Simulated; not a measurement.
Reaction (ligand exchange at the Si–C bond): `C[SiH](F)[SiH2]F` + H–F → `F[SiH2][SiH](F)F` + CH₄

Isolated molecules relaxed with PBE0-D4/def2-TZVP; ΔE leaves out vibrations. CBS: MP2 limit from def2 TZ/QZ plus the TZ coupled-cluster correction, frozen cores. This one scheme is used for every species. DFT in def2-TZVPP. B3LYP here is the variant with VWN-RPA as its local correlation; programs differ in this. Each species was taken in one conformer, which may not be the lowest.

Problem. Is it downhill or uphill in electronic energy at CCSD(T)/CBS, and by how much? (Best estimate.)

Solution. The program gave: Downhill: ΔE = -33.9 kcal/mol.

Problem. What do these levels give: B3LYP-D4, BLYP, r2SCAN, CCSD/def2-SVP, SCS-MP2/def2-TZVPP, CCSD(T)/def2-TZVPP? (Estimate.)

Solution. Computed: B3LYP-D4 -35.4, BLYP -37.1, r2SCAN -35.5, CCSD/def2-SVP -33.6, SCS-MP2/def2-TZVPP -35.6, CCSD(T)/def2-TZVPP -34.2 kcal/mol.

Problem. What do rigid-rotor, harmonic-oscillator terms from PBE0-D4/def2-TZVP frequencies (298.15 K, 1 bar) make of the CCSD(T)/CBS value? (Best estimate.)

Solution. Computed: ΔZPE = +1.1 kcal/mol, ΔH = -33.1 kcal/mol, ΔS = -6 J/(mol·K), ΔG = -32.7 kcal/mol. Modes under 50 cm⁻¹ make the entropy rough.

Largest T1 diagnostic among the species: 0.012.

Leaving LDA and LC-ωPBE aside and taking each functional with its dispersion term where it has one, the values, not all of them listed here, spread over 5.0 kcal/mol, from BHLYP-D4 to revPBE-D4. LDA lies +1.0 kcal/mol from PBE without D4. The D4 term adds +1.5 kcal/mol with B3LYP and +0.8 kcal/mol with PBE0; it sums over pairs of atoms, weighted by their polarisabilities, and B3LYP, whose exchange is more repulsive, gets the larger term. In def2-TZVPP, CCSD(T) changes the Hartree–Fock value by +5.4 kcal/mol (the triples alone add +0.6 kcal/mol) and MP2 changes it by +5.4 kcal/mol.

Wall times of runs on species here (2 to 11 atoms): revPBE-D4/def2-TZVPP single point (4 runs), 0.15 to 1.9 s each; PBE0-D4/def2-TZVPP single point (4 runs), 0.15 to 2.9 s each; CCSD(T)/def2-SVP single point (4 runs), 0.15 to 4.8 s each; B3LYP-D4/def2-TZVPP single point (4 runs), 0.25 to 4.7 s each; PBE0-D4/def2-TZVP relaxation (4 runs), 0.76 to 21 s each; PBE0-D4/def2-TZVP vibrational analysis (4 runs), 1.2 s to 2.2 min each. They ran on 2 to 4 threads of AMD EPYC 7B13 or Arm Neoverse V1 (where recorded). Some hosts were shared, and the program was a development build.
